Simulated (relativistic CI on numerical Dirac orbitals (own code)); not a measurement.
## Bh3+: what numerical and physical settings do to a radial Dirac CI calculation

Reference input:

```
atom Bh  Z=107  charge=3  electrons=104
nucleus A=270  rms_radius_fm=5.9733
hamiltonian dirac-coulomb  breit=on  qed=on  c_scale=1
orbitals kli  potential=per-configuration
slater_scale 1
correlation none
mixing on
grid step=0.0125 r_max=64.9
scf mixing=0.4 start=green max_iterations=150 tolerance=2e-08 node_fill=0.05
configurations
  [Rn] 5f14 6d4
end
```

Computed lowest total energy -41653.93642 Ha, first excitation 6176.9 cm⁻¹, 13 SCF steps. Runs with settings changed; * marks those that are bad on purpose (the QED terms keep the true α when c is scaled):

```tsv
Changed	Outcome	Lowest level	ΔE (Ha)	First excitation (cm⁻¹)	SCF steps	Message
nuclear radius 6.5707 fm, Slater scale 1.2	converged	6d⁴ ⁵D0	11.1	5381.5	13	
SCF tolerance 1e-05	converged	6d⁴ ⁵D0	1.12e-06	6176.9	10	
nuclear radius 7.7653 fm, Breit term off, speed of light × 1.25	converged	6d⁴ ⁵D0	2210	3447.4	12	
speed of light × 2, iteration limit 20	converged	6d⁴ ⁵D0	4020	675.5	12	
grid step 0.08 *	converged	6d⁴ ⁵D0	0.0211	6171.9	13	
nuclear radius 597.3322 fm *	converged	6d⁴ ³P0	8400	10919.7	12
```

With so few configurations and no correlation, terms lie too far apart (by 10 to 50 % near neutrality), their order can be wrong, and levels of other configurations are missing.
